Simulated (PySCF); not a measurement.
Intended: C$_{2}$H$_{10}$AlNO$_{2}$Si, singlet, at a GFN2-xTB geometry (such geometries of metal compounds can be far from the true shape), CASSCF(10,9)/STO-3G (PySCF).

Input for PySCF:
```python
from pyscf import gto, scf, mcscf
import numpy

mol = gto.M(
    atom='''
Si   -1.584107    0.553102    0.598880
C    -3.049979   -0.524402    0.039813
N    -0.084355   -0.307668    0.439308
C     0.007319   -1.578941    1.146988
Al    1.353952    0.256233   -0.520687
O     1.358172    1.677731   -1.360924
O     2.668809   -0.733334   -0.516062
H    -1.487915    1.761013   -0.226899
H    -1.784823    0.906165    2.018712
H    -3.971805    0.048929    0.044871
H    -3.196452   -1.376417    0.697602
H    -2.904292   -0.906470   -0.967084
H     0.999563   -2.006753    1.020317
H    -0.725713   -2.294863    0.765211
H    -0.175441   -1.442833    2.216829
H     0.907640    2.464288   -1.628398
H     3.545959   -1.008949   -0.736618
''',
    basis='sto-3g',
    charge=0,
    spin=0,
    verbose=4,
)

mf = scf.RHF(mol)
mf.kernel()
mc = mcscf.CASSCF(mf, 10, 9)
mc.fix_spin_(ss=0.0)
mc.kernel()
occ = numpy.linalg.eigvalsh(mc.fcisolver.make_rdm1(mc.ci, mc.ncas, mc.nelecas))[::-1]
ss = mc.fcisolver.spin_square(mc.ci, mc.ncas, mc.nelecas)[0]
print('natural occupations', occ.round(4), ' <S^2>', round(ss, 4))
```

What the program printed (banner, timings and long lists left out):

```
******** <class 'pyscf.scf.hf.RHF'> ********
method = RHF
initial guess = minao
damping factor = 0
level_shift factor = 0
DIIS = <class 'pyscf.scf.diis.CDIIS'>
diis_start_cycle = 1
diis_space = 8
diis_damp = 0
SCF conv_tol = 1e-09
SCF conv_tol_grad = None
SCF max_cycles = 50
direct_scf = True
direct_scf_tol = 1e-13
Set gradient conv threshold to 3.16228e-05
Initial guess from minao.
init E= -807.148864366107
  HOMO = -0.286690995321117  LUMO = 0.0362754273414552  gap/eV = 8.78836
cycle= 1 E= -806.61648956373  delta_E= 0.532  |g|= 0.69  |ddm|= 4.87
  HOMO = -0.139153090383762  LUMO = 0.44543830409412  gap/eV = 15.90754
cycle= 2 E= -806.7787883004  delta_E= -0.162  |g|= 0.157  |ddm|= 1.13
  HOMO = -0.244471292923801  LUMO = 0.395632119500536  gap/eV = 17.41810
cycle= 3 E= -806.787174458087  delta_E= -0.00839  |g|= 0.0362  |ddm|= 0.253
  HOMO = -0.232645858952993  LUMO = 0.39178329269885  gap/eV = 16.99158
cycle= 4 E= -806.78768580522  delta_E= -0.000511  |g|= 0.00874  |ddm|= 0.064
  HOMO = -0.238255861887523  LUMO = 0.390366122117514  gap/eV = 17.10568
cycle= 5 E= -806.787720667721  delta_E= -3.49e-05  |g|= 0.00145  |ddm|= 0.018
  HOMO = -0.237847412671284  LUMO = 0.390744308456575  gap/eV = 17.10485
cycle= 6 E= -806.787721810516  delta_E= -1.14e-06  |g|= 0.000331  |ddm|= 0.003
  HOMO = -0.237904118422162  LUMO = 0.390686024086908  gap/eV = 17.10481
cycle= 7 E= -806.787721893608  delta_E= -8.31e-08  |g|= 4.63e-05  |ddm|= 0.00103
  HOMO = -0.237909894520864  LUMO = 0.390673711870868  gap/eV = 17.10463
cycle= 8 E= -806.787721895123  delta_E= -1.51e-09  |g|= 1.24e-05  |ddm|= 0.000133
  HOMO = -0.237908686397119  LUMO = 0.390672418360047  gap/eV = 17.10456
cycle= 9 E= -806.787721895234  delta_E= -1.11e-10  |g|= 3.33e-06  |ddm|= 3.46e-05
  HOMO = -0.237908413721714  LUMO = 0.390672611183278  gap/eV = 17.10456
Extra cycle  E= -806.787721895243  delta_E= -9.09e-12  |g|= 1.47e-06  |ddm|= 8.7e-06
converged SCF energy = -806.787721895243
Traceback (most recent call last):
  File "input.py", line 34, in <module>
  File "site-packages/pyscf/mcscf/mc1step.py", line 870, in kernel
  File "site-packages/pyscf/mcscf/casci.py", line 875, in check_sanity
  File "site-packages/pyscf/mcscf/casci.py", line 825, in ncore
AssertionError
```

Task: Why isn't this the intended calculation, and what should change?

Result: The numbers of orbitals and electrons are swapped; PySCF takes orbitals first. The run stops with an error: `AssertionError`. Mend: CASSCF(mf, 9, 10).
```diff
 mf.kernel()
-mc = mcscf.CASSCF(mf, 10, 9)
+mc = mcscf.CASSCF(mf, 9, 10)
 mc.fix_spin_(ss=0.0)
```
The mended run converges to -806.84249 Eh.
